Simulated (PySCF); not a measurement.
Match the calculated data to a structure.

All candidates are C7H7 (charge +1).

- Polarisability: 73.5 au [CAM-B3LYP/def2-SVPD]
- 1H NMR: chemical shifts (computed TMS as zero) by class: 9.65 (7 H) ppm [GIAO PBE0/pcSseg-1]
- Triplet: lowest triplet excitation (Tamm–Dancoff): 3.70 eV [TDA CAM-B3LYP/def2-SVPD]
- 13C NMR: chemical shifts (computed TMS as zero) by class: 162.8 (7 C) ppm [GIAO PBE0/pcSseg-1]
- UV, first state: lowest singlet excitation: 4.99 eV (249 nm, f = 0.000 summed over 2 states within 0.01 eV) [TDDFT CAM-B3LYP/def2-SVPD]
- Rotational structure: rotational constants A, B, C: 3.790, 3.788, 1.894 GHz [GFN2-xTB]

The electronic properties come from PySCF, for the isolated species, density fitting. Levels stand in brackets. Geometry: GFN2-xTB; no solvent, vibrations or thermal averaging. Each NMR value is the plain mean over a class of atoms that symmetry, rotation or inversion makes alike.

**Question.** Which candidate is it?
A. `CC#CC1=C[CH+]C1`
B. `C#C[C+]1C=CCC1`
C. `CC#CC[c+]1cc1`
D. `c1ccc[cH+]cc1`

**Answer.** D. It is `c1ccc[cH+]cc1`. Numbering: `[cH:1]1[cH:2][cH:3][cH:4][cH+:5][cH:6][cH:7]1`. 7 carbons fall into 1 class: aromatic CH carbon [C1/C2/C3/C4/C5/C6/C7] (162.8 ppm, 7 C). All hydrogens form one class (9.65 ppm): aromatic hydrogen. The optimised geometry has point group D7h and is an oblate symmetric top (the spread among constants that symmetry makes equal is optimisation noise).

The others, at the same levels:
- `CC#CC1=C[CH+]C1` fails: it has 7 carbon classes against 1; its computed 13C shifts are 253.3 (1 C), 222.1 (1 C), 221.5 (1 C), 162.1 (1 C), 104.5 (1 C), 49.6 (1 C), 19.4 (1 C) ppm, 1H shifts are 10.89 (1 H), 7.07 (1 H), 4.11 (3 H), 3.95 (2 H) ppm and lowest singlet excitation is 2.71 eV (458 nm, f = 0.000) (against 4.99 eV).
- `C#C[C+]1C=CCC1` fails: its computed lowest singlet excitation is 3.30 eV (376 nm, f = 0.000) (against 4.99 eV), lowest triplet excitation (Tamm–Dancoff) is 2.50 eV (against 3.70 eV) and static isotropic polarisability is 80.3 au (against 73.5 au).
- `CC#CC[c+]1cc1` fails: it has 6 carbon classes against 1; its computed 13C shifts are 170.3 (1 C), 163.4 (2 C), 131.7 (1 C), 65.5 (1 C), 24.9 (1 C), 6.7 (1 C) ppm, 1H shifts are 9.63 (2 H), 4.92 (2 H), 2.54 (3 H) ppm and lowest singlet excitation is 4.46 eV (278 nm, f = 0.000) (against 4.99 eV).

Each candidate is one conformer, not necessarily the lowest. The conformers computed, where there is a choice (atom-mapped SMILES and torsion angles):
- `[CH3:1][C:2]#[C:3][CH2:4][c+:5]1[cH:6][cH:7]1`: C3–C4–C5–C6 84°

Wall times with 14 atoms in the input: PBE0/pcSseg-1 NMR shielding (3 runs), 12 to 24 s each; TDDFT CAM-B3LYP/def2-SVPD (4 runs), 26 to 44 s each. They ran on one thread of Arm Neoverse V1 or Intel Xeon Platinum 8375C (where recorded). Each time covers all that its run computed. Some hosts were shared with other jobs.
